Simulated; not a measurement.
The numbers below are computed, except where a source is named.
Lv, configuration [Rn] 5f14 6d10 7s1.5 7p4 6f0.5 (fractional occupations, a model configuration). Level of theory: Dirac Kohn-Sham, PBE, spin-unpolarised, spherical densities, point nucleus; open shells are shared between the two j in proportion to 2j + 1 (a radial shooting solver on a logarithmic mesh with Libxc functionals).

Normalised radial functions P(r) = r R(r) (large component), r in bohr:

r	6f7/2
0.0007707	0.0000
0.0009338	0.0000
0.001131	0.0000
0.001371	0.0000
0.001661	0.0000
0.002013	0.0000
0.002439	0.0000
0.002955	0.0000
0.003581	0.0000
0.004339	0.0000
0.005257	0.0000
0.00637	0.0000
0.007718	0.0000
0.009352	0.0000
0.01133	0.0000
0.01373	0.0000
0.01664	0.0000
0.02016	0.0000
0.02442	0.0000
0.02959	0.0000
0.03586	0.0000
0.04345	0.0000
0.05264	0.0001
0.06379	0.0001
0.07729	0.0001
0.09365	0.0002
0.1135	0.0002
0.1375	0.0003
0.1666	0.0003
0.2035	0.0002
0.2465	0.0001
0.2987	-0.0001
0.362	-0.0003
0.4386	-0.0004
0.5314	-0.0004
0.6439	-0.0003
0.7802	-0.0001
0.9453	0.0002
1.145	0.0005
1.388	0.0009
1.682	0.0012
2.038	0.0016
2.469	0.0021
2.992	0.0029
3.625	0.0041
4.392	0.0060
5.322	0.0090
6.448	0.0137
7.813	0.0210
9.467	0.0329
11.47	0.0538
13.9	0.0907
16.84	0.1467
20.41	0.2016
24.72	0.2413
29.96	0.2304
36.3	0.1374
43.98	0.0574
53.29	0.0161
64.57	0.0031
78.24	0.0004

6f7/2: eigenvalue -0.283 eV, 2 radial nodes at r = 0.280, 0.831 bohr, <r> = 26.8 bohr, 90 % of the charge inside 35.5 bohr.

The calculation behind this took 0.82 s on one thread of Intel Xeon Platinum 8488C. The host was shared with other jobs.
